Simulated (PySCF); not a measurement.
All of these have the formula C5H3N3S. Method used: PySCF 2.14.0, density-fitted response routines, TDDFT PBE0/def2-SVPD, vertical, gas phase, core orbitals frozen in the response. Geometries: GFN2-xTB; one conformer of each isolated species. Triplets are in the Tamm–Dancoff approximation.

A. `C=Cc1snc(C#N)n1`
B. `C#Cc1nsc(N=C)n1`
C. `[H]/N=C\c1cnsc1C#N`
D. `C(/c1cnsn1)=C\C#N`

Lowest singlet levels (six at most, fewer where fewer were computed) with oscillator strengths:

1. 4.50 eV (f 0.113); 4.65 eV (f 0.000); 5.29 eV (f 0.002); 5.34 eV (f 0.009); 5.71 eV (f 0.000); 6.04 eV (f 0.770); T1 2.85 eV
2. 4.41 eV (f 0.509); 4.57 eV (f 0.000); 5.47 eV (f 0.001); 5.51 eV (f 0.178); 5.60 eV (f 0.002); 5.81 eV (f 0.002); T1 2.68 eV
3. 3.65 eV (f 0.001); 4.70 eV (f 0.169); 4.78 eV (f 0.002); 4.90 eV (f 0.086); 5.50 eV (f 0.002); 6.15 eV (f 0.000); T1 3.09 eV
4. 3.86 eV (f 0.053); 4.68 eV (f 0.009); 4.82 eV (f 0.023); 5.16 eV (f 0.136); 5.26 eV (f 0.010); 5.36 eV (f 0.007); T1 2.92 eV

Problem. Which spectrum belongs to which structure?

Solution. 1 = A, 2 = D, 3 = C, 4 = B.
- A: S1 at 4.50 eV, HOMO→LUMO (97%); Löwdin shares by element: HOMO carbon 29% or more, sulfur 20%, nitrogen 15% or more (atoms not listed hold the other 36%); LUMO carbon 30% or more, sulfur 19%, nitrogen 17% or more (atoms not listed hold the other 34%); HOMO -7.94 and LUMO -2.87 eV; point group Cs, 2 of its 6 listed states under f = 0.0005.
- B: S1 at 3.86 eV, HOMO→LUMO (80%), HOMO-1→LUMO (10%); Löwdin shares by element: HOMO nitrogen 28% or more, sulfur 23%, carbon 13% or more (atoms not listed hold the other 35%); LUMO nitrogen 30% or more, carbon 27% or more, sulfur 13% (atoms not listed hold the other 30%); HOMO -7.16 and LUMO -2.30 eV.
- C: S1 at 3.65 eV, HOMO→LUMO (96%); Löwdin shares by element: HOMO nitrogen 62% or more, carbon 20% or more, hydrogen 7% or more; LUMO carbon 30% or more, sulfur 18%, nitrogen 11% or more (atoms not listed hold the other 40%); HOMO -8.12 and LUMO -3.11 eV; point group Cs, 1 of its 6 listed states under f = 0.0005.
- D: S1 at 4.41 eV, HOMO→LUMO (96%); Löwdin shares by element: HOMO carbon 30% or more, sulfur 19%, nitrogen 12% or more (atoms not listed hold the other 38%); LUMO carbon 30% or more, nitrogen 18% or more, sulfur 16% (atoms not listed hold the other 35%); HOMO -7.75 and LUMO -2.94 eV; point group Cs, 1 of its 6 listed states under f = 0.0005.
A and D have S1 within 0.09 eV of each other; their strongest listed levels stand at 6.04 eV (f 0.770) and 4.41 eV (f 0.509).

Run times: 4 timed runs behind this (TDDFT PBE0/def2-SVPD; inputs of 12 atoms) took 38 to 62 s of wall time each, on one thread of Arm Neoverse N1 or Arm Neoverse V1. The hosts were shared with other jobs, which can slow a run.
